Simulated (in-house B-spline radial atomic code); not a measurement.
Radial electron density of At, [Xe] 4f14 5d10 6s2 6p5. Computed with an all-electron radial atomic-structure program (B-spline basis): scalar-relativistic (X2C) SCAN, spin-polarised, spherical fractional occupations, Fermi nucleus of rms radius 5.53912 fm.

One-electron X2C: radii and densities carry no picture-change correction, so inner-shell <1/r> comes out high (for 1s by about 2 % at Z = 33, 5 % at 54, 10 % at 75, 30 % at 118) and <r> low.

Columns: r (bohr), 4πr²n(r) (electrons per bohr), bar.

```
0.000235    4.014 #
0.000295    5.423 #
0.000369    7.247 ##
0.000462    9.645 ###
0.000579    12.79 ####
0.000725    16.84 #####
0.000908    22.03 ######
 0.00114    28.69 ########
 0.00142    36.68 ##########
 0.00178    46.67 #############
 0.00223    58.49 ################
  0.0028     72.1 ####################
  0.0035    86.51 ########################
 0.00438      101 ############################
 0.00549    113.9 ###############################
 0.00688      123 ##################################
 0.00861    126.4 ###################################
  0.0108    123.1 ##################################
  0.0135    115.1 ################################
  0.0169      107 #############################
  0.0212    106.3 #############################
  0.0265    118.3 ################################
  0.0332    140.8 #######################################
  0.0416    160.1 ############################################
  0.0521    160.2 ############################################
  0.0653    141.2 #######################################
  0.0817    126.9 ###################################
   0.102    137.1 ######################################
   0.128    153.7 ##########################################
    0.16      138 ######################################
   0.201    99.72 ###########################
   0.252    90.09 #########################
   0.315    104.7 #############################
   0.395    94.47 ##########################
   0.494    59.14 ################
   0.619    35.95 ##########
   0.775    29.54 ########
   0.971    23.32 ######
    1.22    14.09 ####
    1.52    8.206 ##
    1.91    5.251 #
    2.39    3.517 #
    2.99    1.967 #
    3.75   0.8293 
    4.69   0.2502 
    5.87  0.05012 
    7.36 0.006055 
    9.21 0.0004267
```

On this grid the curve has 4 maxima, near 0.00861, 0.0521, 0.128, 0.315 bohr.

The 6p down radial function P(r) = rR(r), positive near the nucleus:

```json
{"r (bohr)": "0.000579", "P": "0.0007561"}
{"r (bohr)": "0.000908", "P": "0.001412"}
{"r (bohr)": "0.00142", "P": "0.002675"}
{"r (bohr)": "0.00223", "P": "0.00517"}
{"r (bohr)": "0.0035", "P": "0.01003"}
{"r (bohr)": "0.00549", "P": "0.01925"}
{"r (bohr)": "0.00861", "P": "0.03576"}
{"r (bohr)": "0.0135", "P": "0.062"}
{"r (bohr)": "0.0212", "P": "0.09448"}
{"r (bohr)": "0.0332", "P": "0.1105"}
{"r (bohr)": "0.0521", "P": "0.06241"}
{"r (bohr)": "0.0817", "P": "-0.07071"}
{"r (bohr)": "0.128", "P": "-0.1485"}
{"r (bohr)": "0.201", "P": "0.04044"}
{"r (bohr)": "0.315", "P": "0.2124"}
{"r (bohr)": "0.494", "P": "-0.1082"}
{"r (bohr)": "0.775", "P": "-0.3175"}
{"r (bohr)": "1.22", "P": "0.195"}
{"r (bohr)": "1.91", "P": "0.6694"}
{"r (bohr)": "2.99", "P": "0.5675"}
{"r (bohr)": "4.69", "P": "0.2266"}
{"r (bohr)": "7.36", "P": "0.0383"}
```

The run behind this needed 0.51 s on one thread (processor not recorded).
